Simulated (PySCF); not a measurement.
Isomers of C5H6O2.

All values: wB97X-D/def2-SVPD (PySCF) at GFN2-xTB geometries, gas phase, one conformer each. Core orbitals are frozen in the response; Δα² is half the sum of the squared differences of the principal polarisabilities.

Question: Rank by HOMO–LUMO gap, highest first.
A. `[OH:1][CH2:2][c:3]1[cH:4][cH:5][cH:6][o:7]1` with H–O1–C2–C3 -55°, O1–C2–C3–C4 -114°
B. `[CH2:1]=[CH:2][O:3][C:4](=[O:5])[CH:6]=[CH2:7]` with C1–C2–O3–C4 180°, C2–O3–C4–O5 0°, O3–C4–C6–C7 180°
C. `[CH3:1][C@H:2]([OH:3])[c:4]1[cH:5][c:6]1=[O:7]` with C1–C2–O3–H -60°, C1–C2–C4–C5 120°
D. `[CH2:1]=[CH:2][C:3](=[CH2:4])[C:5](=[O:6])[OH:7]` with C1–C2–C3–C4 180°, C2–C3–C5–O6 0°, C3–C5–O7–H 180°
E. `[CH3:1][C:2]#[C:3][C:4](=[O:5])[O:6][CH3:7]` with C3–C4–O6–C7 180°

Answer: E (10.51 eV), A (10.21 eV), C (9.66 eV), B (9.34 eV), D (8.92 eV).

Question: Rank by dipole moment, lowest first.
A. `[CH2:1]=[CH:2][C:3](=[CH2:4])[C:5](=[O:6])[OH:7]` with C1–C2–C3–C4 180°, C2–C3–C5–O6 0°, C3–C5–O7–H 180°
B. `[OH:1][CH2:2][c:3]1[cH:4][cH:5][cH:6][o:7]1` with H–O1–C2–C3 -55°, O1–C2–C3–C4 -114°
C. `[CH3:1][C:2]#[C:3][C:4](=[O:5])[O:6][CH3:7]` with C3–C4–O6–C7 180° (methyl 2-butynoate)
D. `[CH3:1][C@H:2]([OH:3])[c:4]1[cH:5][c:6]1=[O:7]` with C1–C2–O3–H -60°, C1–C2–C4–C5 120°

Answer: B (1.69 D), A (1.91 D), C (2.47 D), D (3.78 D).

All values together:

```csv
SMILES,μ (D),HOMO (eV),LUMO (eV),α (Å³),Δα (Å³)
OCc1ccco1,1.69,-8.50,1.71,9.50,4.14
C=CC(=C)OC=O,2.00,-8.88,0.53,10.40,6.28
C[C@H](O)c1cc1=O,3.78,-8.82,0.84,9.42,3.62
C=CC(=C)C(=O)O,1.91,-8.94,-0.02,10.40,6.99
C=COC(=O)C=C,1.79,-9.33,0.01,10.65,8.70
O=C1CCC(=O)C1,1.92,-9.25,0.36,8.90,3.42
CC#CC(=O)OC,2.47,-9.77,0.74,10.23,7.46
```

Conformers: `[OH:1][CH2:2][c:3]1[cH:4][cH:5][cH:6][o:7]1` with H–O1–C2–C3 -55°, O1–C2–C3–C4 -114°; `[CH2:1]=[CH:2][C:3](=[CH2:4])[O:5][CH:6]=[O:7]` with C1–C2–C3–C4 180°, C2–C3–O5–C6 -148°, C3–O5–C6–O7 1°; `[CH3:1][C@H:2]([OH:3])[c:4]1[cH:5][c:6]1=[O:7]` with C1–C2–O3–H -60°, C1–C2–C4–C5 120°; `[CH2:1]=[CH:2][C:3](=[CH2:4])[C:5](=[O:6])[OH:7]` with C1–C2–C3–C4 180°, C2–C3–C5–O6 0°, C3–C5–O7–H 180°; `[CH2:1]=[CH:2][O:3][C:4](=[O:5])[CH:6]=[CH2:7]` with C1–C2–O3–C4 180°, C2–O3–C4–O5 0°, O3–C4–C6–C7 180°; `[O:1]=[C:2]1[CH2:3][CH2:4][C:5](=[O:6])[CH2:7]1` with O1–C2–C3–C4 168°, C2–C3–C4–C5 16°, C3–C4–C5–O6 168°, C4–C5–C7–C2 5°; `[CH3:1][C:2]#[C:3][C:4](=[O:5])[O:6][CH3:7]` with C3–C4–O6–C7 180°.

Timing: 7 timed runs behind this (TDDFT wB97X-D/def2-SVPD; inputs of 13 atoms) took 25 to 39 s of wall time each (median 31 s), on one thread of Arm Neoverse V1 (where recorded). Some hosts were shared, so the times are rough.
